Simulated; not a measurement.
The numbers below are computed, except where a source is named.
Md8+, 93 electrons, occupied as [Rn] 5f7. Level of theory: Dirac Kohn-Sham, PBE, spin-unpolarised, spherical densities, finite nucleus; open shells fill j = l - 1/2 first; Fermi nuclear charge, rms radius 5.89 fm (estimated from 0.836 A^(1/3) + 0.57 fm) (a radial shooting solver on a logarithmic mesh with Libxc functionals).

Radial electron density D(r) = 4 pi r^2 rho(r):

r (bohr),D(r) (e/bohr)
0.0008839,33.50
0.001021,39.73
0.001179,46.89
0.001362,55.04
0.001572,64.20
0.001816,74.37
0.002097,85.46
0.002422,97.33
0.002797,109.7
0.00323,122.2
0.003731,134.4
0.004309,145.5
0.004976,154.9
0.005747,161.9
0.006637,165.8
0.007665,166.4
0.008852,163.6
0.01022,158.2
0.01181,151.7
0.01363,146.1
0.01575,143.7
0.01819,146.5
0.021,155.5
0.02426,169.3
0.02801,184.7
0.03235,196.5
0.03736,200.0
0.04315,193.4
0.04943,180.7
0.05709,167.6
0.06593,163.6
0.07614,172.4
0.08794,188.5
0.1016,198.6
0.1173,190.9
0.1355,166.2
0.1564,139.8
0.1807,129.2
0.2086,137.4
0.241,148.6
0.2783,143.1
0.3214,116.8
0.3712,84.14
0.4286,62.06
0.495,54.41
0.5717,52.63
0.6603,47.89
0.7625,39.02
0.8806,29.71
1.017,22.43
1.175,16.78
1.356,11.67
1.567,6.998
1.809,3.432
2.089,1.329
2.413,0.3929
2.787,0.08469
3.218,0.01263
3.717,0.001237

D(r) has 4 maxima, at r = 0.00731, 0.0365, 0.103, 0.251 bohr, and minima at 0.0157, 0.0644, 0.181 bohr, inside which lie 2.13, 10.78, 30.26 electrons.

The calculation behind this took 0.17 s (wall time) on one thread (processor not recorded).
